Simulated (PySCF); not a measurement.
# How methods differ on the excitation energy of Pu²⁺

Pu²⁺ [Rn] 5f6 (7F) → Pu²⁺ [Rn] 5f5 6d1 (high-spin determinant), as a difference of total energies. Calculation: PySCF 2.14, in ANO-RCC-VTZP (9s8p6d4f2g1h, 120 functions); the spin-free X2C one-electron Hamiltonian (Gaussian nucleus). The calculations carry no spin-orbit coupling.

```json
{"method": "PBE", "excitation energy (cm⁻¹)": "25109"}
{"method": "PBE0", "excitation energy (cm⁻¹)": "22323"}
{"method": "r2SCAN", "excitation energy (cm⁻¹)": "21772"}
```

One determinant can mix LS terms or lose the atom's symmetry, so its energy needn't be that of a pure term.
